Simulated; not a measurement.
Results of a calculation; reference values are marked as such.
Ni19+, configuration [He] 2s2 2p5 (the NIST ground configuration).

Level of theory: scalar-relativistic Kohn-Sham, PBE, spin-polarised, spherical densities, finite nucleus; open shells are filled with parallel spins first; Fermi nuclear charge, rms radius 3.7757 fm (a radial shooting solver on a logarithmic mesh with Libxc functionals).

Energy parts (eV):
part                      energy
total                 -35192.593
kinetic                35761.699
electron-nucleus      -75816.748
Hartree                 5965.381
exchange-correlation   -1102.925

Orbitals (lengths in bohr, moments of r in powers of bohr; r(max) is where P^2 peaks; r(90%) holds 90 % of the orbital's charge):
orbital,occ.,eigenvalue (eV),r(90%),r(max)
1s up,1,-9041.771,0.0965,0.03539
1s down,1,-9037.223,0.0964,0.03538
2s up,1,-1729.421,0.365,0.2010
2s down,1,-1721.830,0.366,0.2013
2p up,3,-1607.165,0.336,0.1609
2p down,2,-1598.090,0.337,0.1612
3s up,0,-677.1157,0.843,0.5506
3s down,0,-675.2258,0.844,0.5517
3p up,0,-639.3450,0.835,0.5314
3p down,0,-637.2402,0.837,0.5328
3d up,0,-591.3145,0.766,0.4297
3d down,0,-588.9212,0.769,0.4317

The highest occupied level is 2p down at -1598.1 eV. Spin moment in Bohr magnetons: 1. The spin density at the nucleus is -1.809 e/bohr^3 (1s -6.632, 2s 4.824). Summed over all electrons, <r^2> = 0.4010 bohr^2, which gives a Langevin (diamagnetic) susceptibility term of -0.318 x 10^-6 cm^3/mol. The density falls to 0.001 e/bohr^3 at r = 0.80 bohr. For comparison, the ionisation energy in NIST's Atomic Spectra Database is 1646 eV (semi-empirical). In exact Kohn-Sham theory the highest level is minus the ionisation energy, but local and semilocal functionals leave it too shallow, through self-interaction and a potential that decays too fast; potentials with the right tail come closer.

Time and hardware: the run behind this took 0.12 s of wall time on one thread (processor not recorded).
